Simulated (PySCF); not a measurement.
PySCF was given this input:
```python
from pyscf import gto, scf, mp

mol = gto.Mole()
mol.atom = '''
    C     1.06191601    0.26909274   -0.16182767
    N     0.07385448    1.12622018    0.12001788
    C    -1.02040177    0.36396522    0.22929074
    N    -0.69854780   -0.89508532    0.02134015
    N     0.57734117   -0.95321610   -0.21830804
    H     2.08494429    0.53499496   -0.31693930
    H    -2.00256471    0.72122596    0.45081097
'''
mol.basis = '6-31g**'
mol.spin = 1
mol.verbose = 3
mol.build()

mf = scf.UHF(mol)
mf.kernel()

pt = mp.MP2(mf)
pt.kernel()
print('E(MP2) = %.10f' % pt.e_tot)
```

Q: What SCF-reference dipole moment does MP2/6-31G** (PySCF) give?

A: 1.41 D

Q: Estimate the number of basis functions that MP2/6-31G** returns for this input.

A: 80

Q: Estimate the total energy that MP2/6-31G** returns for this input.

A: -240.8570 Eh

Q: Estimate the MP2 correlation energy that MP2/6-31G** returns for this input.

A: -0.7107 Eh

These values belong to the state on which the SCF converged, which isn't shown to be the lowest.
